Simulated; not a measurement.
Es18+, configuration [Hg] 5f1 (the NIST ground configuration). Method: Dirac Kohn-Sham, BLYP, spin-unpolarised, spherical densities, finite nucleus; open shells fill j = l - 1/2 first; Fermi nuclear charge, rms radius 5.85 fm (estimated from 0.836 A^(1/3) + 0.57 fm); computed with a radial shooting solver on a logarithmic mesh with Libxc functionals.

Normalised radial functions P(r) = r R(r) (large component), r in bohr:

| r | 5p3/2 | 5d3/2 | 5d5/2 |
|---|---|---|---|
| 0.001773 | 0.0120 | 0.0004 | 0.0001 |
| 0.002346 | 0.0197 | 0.0008 | 0.0003 |
| 0.003104 | 0.0319 | 0.0015 | 0.0006 |
| 0.004107 | 0.0510 | 0.0028 | 0.0013 |
| 0.00539 | 0.0792 | 0.0052 | 0.0027 |
| 0.007132 | 0.1219 | 0.0099 | 0.0059 |
| 0.009437 | 0.1818 | 0.0188 | 0.0123 |
| 0.01249 | 0.2597 | 0.0355 | 0.0252 |
| 0.01652 | 0.3492 | 0.0659 | 0.0500 |
| 0.02169 | 0.4282 | 0.1165 | 0.0936 |
| 0.02869 | 0.4615 | 0.2000 | 0.1688 |
| 0.03796 | 0.3878 | 0.3202 | 0.2825 |
| 0.05023 | 0.1561 | 0.4637 | 0.4266 |
| 0.06593 | -0.2027 | 0.5753 | 0.5524 |
| 0.08724 | -0.5523 | 0.5613 | 0.5713 |
| 0.1154 | -0.5924 | 0.3033 | 0.3571 |
| 0.1527 | -0.1232 | -0.2031 | -0.1217 |
| 0.2005 | 0.5882 | -0.6999 | -0.6398 |
| 0.2652 | 0.8857 | -0.7831 | -0.8000 |
| 0.3509 | 0.2396 | -0.1773 | -0.2765 |
| 0.4643 | -0.9035 | 0.7920 | 0.6784 |
| 0.6095 | -1.5011 | 1.3870 | 1.3380 |
| 0.8064 | -1.1886 | 1.2439 | 1.2735 |
| 1.067 | -0.5218 | 0.6606 | 0.7118 |
| 1.412 | -0.1211 | 0.1996 | 0.2269 |
| 1.853 | -0.0139 | 0.0323 | 0.0390 |
| 2.452 | -0.0006 | 0.0021 | 0.0027 |
| 3.244 | 0.0000 | 0.0000 | 0.0001 |

5p3/2: eigenvalue -612.22 eV, 3 radial nodes at r = 0.0570, 0.160, 0.373 bohr, <r> = 0.656 bohr, 90 % of the charge inside 0.925 bohr. 5d3/2: eigenvalue -496.46 eV, 2 radial nodes at r = 0.138, 0.370 bohr, <r> = 0.700 bohr, 90 % of the charge inside 1.00 bohr. 5d5/2: eigenvalue -481.00 eV, 2 radial nodes at r = 0.144, 0.382 bohr, <r> = 0.720 bohr, 90 % of the charge inside 1.03 bohr.

Cost: the calculation behind this needed 0.16 s of wall time on one thread (processor not recorded).
